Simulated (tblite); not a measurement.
Species: C6H18N2Si.
Structure used (GFN2-xTB), in Å, numbered top down from 1:
```
atom  x, y, z in Å
C1    -2.1965   -1.9176    1.2954
C2    -1.0747   -1.9170    0.2674
N3    -0.5059   -0.5824    0.1207
C4     0.7022   -0.5901   -0.6894
C5     1.4635    0.7340   -0.5987
C6     1.8794    1.0010    0.8439
C7     2.6799    0.7037   -1.5204
N8    -1.4724    0.2954   -0.4000
Si9   -1.9222    1.7528    0.3841
H10   -2.9925   -1.2468    0.9847
H11   -2.5998   -2.9211    1.4060
H12   -1.8165   -1.5790    2.2550
H13   -1.4546   -2.2943   -0.7001
H14   -0.2739   -2.5808    0.6012
H15    1.3438   -1.3929   -0.3183
H16    0.4634   -0.8072   -1.7487
H17    0.7966    1.5369   -0.9259
H18    1.0049    0.9766    1.4877
H19    2.3563    1.9745    0.9301
H20    2.5814    0.2408    1.1807
H21    3.3556   -0.0993   -1.2318
H22    2.3800    0.5457   -2.5545
H23    3.2214    1.6449   -1.4617
H24   -1.7049    0.1141   -1.3746
H25   -3.1944    2.1061   -0.2515
H26   -2.0487    1.4456    1.8056
H27   -0.9911    2.8829    0.2252
```

All values are computed: GFN2-xTB (tblite) harmonic vibrations without scaling, gas phase. This tight-binding method is rough: wavenumbers can miss measured ones by several per cent, in bad cases by 10 to 20. Modes of hydrogen on silicon can be 10 to 20 % off. One conformer, not necessarily the lowest.

Harmonic wavenumbers (cm⁻¹): 51.5, 64.9, 83.0, 100.1, 114.0, 127.6, 194.5, 203.1, 213.5, 231.9, 274.4, 306.7, 361.1, 377.3, 386.0, 424.2, 468.9, 556.2, 588.0, 606.2, 740.1, 794.7, 829.1, 830.1, 847.7, 878.9, 916.9, 944.2, 950.3, 982.3, 996.0, 1057.3, 1080.0, 1102.5, 1132.3, 1158.9, 1180.7, 1190.6, 1195.7, 1248.1, 1275.9, 1297.5, 1334.5, 1338.3, 1368.6, 1376.9, 1402.7, 1404.5, 1418.6, 1467.8, 1475.6, 1482.5, 1493.1, 1496.9, 1499.5, 1505.9, 1507.2, 2160.5, 2234.7, 2282.2, 2777.9, 2800.4, 2953.1, 2963.3, 2971.9, 3022.5, 3026.8, 3029.3, 3034.2, 3038.1, 3039.0, 3050.4, 3053.7, 3055.7, 3257.8.

A = 1619, B = 896.1, C = 685.0 MHz; mass 146.124 u (most abundant isotopes); point group C1, symmetry number 1.

Question: What is the zero-point energy?

Answer: ½Σν̃ = 50844 cm⁻¹ = 145.37 kcal/mol.

Question: Entropy at 200 K, 1 bar (ideal gas, RRHO, classical rotation)?

Answer: Translation 38.89, rotation 28.97, vibration 28.10: S = 96.0 cal/(mol K).

Question: And Cp and H(200 K) − H(0)?

Answer: Cp = 37.72 cal/(mol K), of which vibrations give 29.77 (their classical limit is 75 R = 149.0); H(200 K) − H(0) = 4.69 kcal/mol without the zero-point energy, 3.10 from vibrations.

Question: Blend soft modes into free rotors: weight 1/[1 + (100 cm⁻¹/ν̃)⁴] for the oscillator and the rest for a rotor with moment μB/(μ + B), μ = h/(8π²ν), B = 10⁻⁴⁴ kg m². What vibrational entropy results?

Answer: 26.44 cal/(mol K) in place of 28.10, which changes −T·S at 200 K by +0.33 kcal/mol.

Question: What must be added to the electronic energy to get the Gibbs energy at 200 K and 1 bar?

Answer: ZPE + [H(200 K) − H(0)] − T·S = 145.37 + 4.69 − 19.19 = 130.87 kcal/mol.

Question: How do the functions run with temperature in this model?

Answer: 
```csv
T (K),S (cal/(mol K)),Cp (cal/(mol K)),H − H(0) (kcal/mol),G − H(0) (kcal/mol),ln q(vib)
50,61.1,15.8,0.54,-2.51,0.65
100,74.8,24.4,1.56,-5.92,2.42
298.15,113.4,50.7,9.02,-24.79,10.10
373.15,125.9,60.8,13.20,-33.77,12.90
500,145.9,76.4,21.93,-51.02,17.53
750,181.5,99.3,44.09,-92.05,26.33
1000,212.4,114.8,70.98,-141.38,34.56
```

q(vib) and H(0) count from the zero-point level.

Question: Which modes carry the vibrational entropy at 200 K?

Answer: 51.5 cm⁻¹: 3.97; 64.9 cm⁻¹: 3.52; 83.0 cm⁻¹: 3.04; 100.1 cm⁻¹: 2.68; 114.0 cm⁻¹: 2.44; 127.6 cm⁻¹: 2.23 cal/(mol K); the other 69 give 10.22 together.

Hindered rotation and anharmonicity are outside this model. Other conformers, if any are populated, would add a mixing term that is left out. The structure is chiral; the term R ln 2 for an equal mix with its mirror image is left out.

The GFN2-xTB harmonic vibrations run behind this (27 atoms in its input) took 1.4 s of wall time on one thread of Arm Neoverse V1. The host was shared, so the time is rough.
